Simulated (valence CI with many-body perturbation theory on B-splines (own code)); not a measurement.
**E1 transitions of At72+**

Calculated by relativistic CI+MBPT: three valence electrons over a frozen Dirac-Fock core [Ne], a basis of 11 s, 11 p, 9 d, 7 f, 5 g, 2 h, 1 i functions for each j, with the one-electron correlation potential Σ1 (screened to all orders), the two-electron term Σ2, the three-electron term Σ3, Breit, model QED; selected single and double excitations, second order for the rest (own B-spline code, finite nucleus).

The last digits are not significant, and no measured levels were compared; by estimate large intervals hold to a few tenths of a per cent, small ones and those within an open d or f shell to about a per cent.

Lines 201 to 250 of 257 in falling wavelength, among levels below 2389.5 eV, chosen from the strongest by gf and those to the six lowest levels. Wavelengths and rates use the calculated energies. Electric multipoles are in the length gauge, E1 and E2 with the static RPA response of the core. Weak lines are less certain than strong ones. Lines between different terms over intervals too small for the method are left out, as are lines whose strength nearly cancels. The highest levels of a list are the least certain.

Levels are named by their leading jj configuration (3d3/2^4 stands for four electrons in 3d with j = 3/2), which in mixed levels can hold well under half, so a name can repeat and another be missing. Letters in brackets count levels of one name in rising energy.

```
λ vac (nm)                          Upper                       Lower   A (s⁻¹)  log gf  Branch %
     1.181     (3s 3p3/2 3d3/2) J=1/2 [b]  (3s 3p1/2 3p3/2) J=3/2 [a]  1.11e+10   -3.33       0.1
     1.130     (3s 3p3/2 3d5/2) J=5/2 [a]  (3s 3p1/2 3p3/2) J=3/2 [b]  8.14e+10   -2.03       4.1
     1.116     (3s 3p3/2 3d5/2) J=3/2 [a]  (3s 3p1/2 3p3/2) J=3/2 [b]  1.60e+11   -1.92       9.1
     1.107     (3s 3p3/2 3d5/2) J=5/2 [a]      (3s 3p1/2 3p3/2) J=5/2  1.85e+11   -1.69       9.4
     1.098     (3s 3p3/2 3d5/2) J=7/2 [a]      (3s 3p1/2 3p3/2) J=5/2  1.47e+11   -1.67      13.8
     1.093     (3s 3p3/2 3d5/2) J=3/2 [a]      (3s 3p1/2 3p3/2) J=5/2  1.44e+09   -3.99       0.1
     1.091         (3s 3p1/2 3d5/2) J=3/2          (3s 3p1/2^2) J=1/2  5.23e+11   -1.43      44.1
     1.088         (3s 3p3/2 3d5/2) J=1/2  (3s 3p1/2 3p3/2) J=3/2 [b]  1.59e+11   -2.25      12.0
     1.086     (3s 3p3/2 3d5/2) J=5/2 [a]  (3s 3p1/2 3p3/2) J=3/2 [a]  3.00e+09   -3.50       0.2
     1.075     (3s 3p3/2 3d5/2) J=7/2 [b]      (3s 3p1/2 3p3/2) J=5/2  8.97e+10   -1.91       1.0
     1.075     (3s 3p3/2 3d5/2) J=3/2 [b]  (3s 3p1/2 3p3/2) J=3/2 [b]  1.60e+08   -4.96       0.0
     1.072     (3s 3p3/2 3d5/2) J=5/2 [b]  (3s 3p1/2 3p3/2) J=3/2 [b]  1.04e+11   -1.97       1.1
     1.072     (3s 3p3/2 3d5/2) J=3/2 [a]  (3s 3p1/2 3p3/2) J=3/2 [a]  7.78e+10   -2.27       4.4
     1.054     (3s 3p3/2 3d5/2) J=3/2 [b]      (3s 3p1/2 3p3/2) J=5/2  8.24e+10   -2.26       0.9
     1.052     (3s 3p3/2 3d5/2) J=5/2 [b]      (3s 3p1/2 3p3/2) J=5/2  4.17e+10   -2.38       0.4
     1.046         (3s 3p3/2 3d5/2) J=1/2  (3s 3p1/2 3p3/2) J=3/2 [a]  6.67e+08   -4.66       0.1
     1.034     (3s 3p3/2 3d5/2) J=3/2 [b]  (3s 3p1/2 3p3/2) J=3/2 [a]  3.26e+09   -3.68       0.0
     1.032     (3s 3p3/2 3d5/2) J=5/2 [b]  (3s 3p1/2 3p3/2) J=3/2 [a]  2.79e+10   -2.57       0.3
    0.9124  (3p1/2 3p3/2 3d3/2) J=5/2 [a]          (3s^2 3p3/2) J=3/2  4.88e+08   -4.44       0.0
    0.8909          (3p1/2 3d3/2^2) J=5/2  (3s 3p1/2 3p3/2) J=3/2 [b]  3.53e+09   -3.60       0.2
    0.8908          (3p1/2^2 3d3/2) J=3/2          (3s^2 3p1/2) J=1/2  1.16e+09   -4.26       0.6
    0.8827  (3p1/2 3p3/2 3d3/2) J=3/2 [b]          (3s^2 3p3/2) J=3/2  1.21e+08   -5.25       0.0
    0.8817  (3p1/2 3p3/2 3d3/2) J=5/2 [b]          (3s^2 3p3/2) J=3/2  2.09e+09   -3.84       0.0
    0.8788  (3p1/2 3p3/2 3d3/2) J=1/2 [b]          (3s^2 3p3/2) J=3/2  5.66e+07   -5.88       0.0
    0.8767          (3p1/2 3d3/2^2) J=5/2      (3s 3p1/2 3p3/2) J=5/2  7.58e+08   -4.28       0.0
    0.8646             (3s 3d3/2^2) J=3/2          (3s^2 3p3/2) J=3/2  2.13e+08   -5.02       0.0
    0.8631          (3p1/2 3d3/2^2) J=5/2  (3s 3p1/2 3p3/2) J=3/2 [a]  3.35e+08   -4.65       0.0
    0.8584          (3p1/2 3d3/2^2) J=3/2  (3s 3p1/2 3p3/2) J=3/2 [b]  1.12e+09   -4.31       0.0
    0.8541             (3s 3d3/2^2) J=5/2          (3s^2 3p3/2) J=3/2  3.58e+09   -3.63       0.0
    0.8452          (3p1/2 3d3/2^2) J=3/2      (3s 3p1/2 3p3/2) J=5/2  7.57e+07   -5.49       0.0
    0.8326          (3p1/2 3d3/2^2) J=3/2  (3s 3p1/2 3p3/2) J=3/2 [a]  2.19e+08   -5.04       0.0
    0.8059  (3p1/2 3p3/2 3d5/2) J=3/2 [a]          (3s^2 3p3/2) J=3/2  6.16e+07   -5.62       0.0
    0.7825     (3s 3d3/2 3d5/2) J=5/2 [a]          (3s^2 3p3/2) J=3/2  1.92e+08   -4.98       0.0
    0.7685     (3s 3d3/2 3d5/2) J=5/2 [b]          (3s^2 3p3/2) J=3/2  4.70e+08   -4.60       0.0
    0.7648     (3s 3d3/2 3d5/2) J=3/2 [b]          (3s^2 3p3/2) J=3/2  1.04e+09   -4.44       0.0
    0.7598         (3s 3d3/2 3d5/2) J=1/2          (3s^2 3p3/2) J=3/2  3.47e+09   -4.22       0.0
    0.7590          (3p1/2 3p3/2^2) J=3/2          (3s 3p1/2^2) J=1/2  9.31e+08   -4.49       0.0
    0.7501          (3p1/2 3p3/2^2) J=1/2          (3s 3p1/2^2) J=1/2  6.53e+09   -3.96       0.1
    0.7495             (3s 3p3/2^2) J=1/2          (3s^2 3p1/2) J=1/2  1.18e+10   -3.70       0.2
    0.7478     (3s 3p3/2 3d3/2) J=3/2 [a]          (3s 3p1/2^2) J=1/2  2.29e+09   -4.11       0.0
    0.7465     (3s 3p3/2 3d3/2) J=1/2 [a]          (3s 3p1/2^2) J=1/2  5.93e+09   -4.00       0.1
    0.7457             (3s 3p3/2^2) J=3/2          (3s^2 3p1/2) J=1/2  4.53e+09   -3.82       0.0
    0.7285     (3s 3p3/2 3d3/2) J=3/2 [b]          (3s 3p1/2^2) J=1/2  7.51e+08   -4.62       0.0
    0.6776     (3s 3p3/2 3d5/2) J=3/2 [a]          (3s 3p1/2^2) J=1/2  1.36e+09   -4.43       0.1
    0.6672         (3s 3p3/2 3d5/2) J=1/2          (3s 3p1/2^2) J=1/2  5.19e+09   -4.16       0.4
    0.6623     (3s 3p3/2 3d5/2) J=3/2 [b]          (3s 3p1/2^2) J=1/2  2.27e+09   -4.22       0.0
    0.5961  (3p1/2 3p3/2 3d3/2) J=3/2 [a]          (3s^2 3p1/2) J=1/2  6.70e+08   -4.85       0.0
    0.5951  (3p1/2 3p3/2 3d3/2) J=1/2 [a]          (3s^2 3p1/2) J=1/2  3.55e+08   -5.42       0.0
    0.5860  (3p1/2 3p3/2 3d3/2) J=3/2 [b]          (3s^2 3p1/2) J=1/2  5.09e+08   -4.98       0.0
    0.5733          (3p1/2 3d3/2^2) J=1/2          (3s 3p1/2^2) J=1/2  1.42e+08   -5.85       0.0
```

The run behind this needed 85 s on one thread of Arm Neoverse V2. The host was shared, so the time is rough.
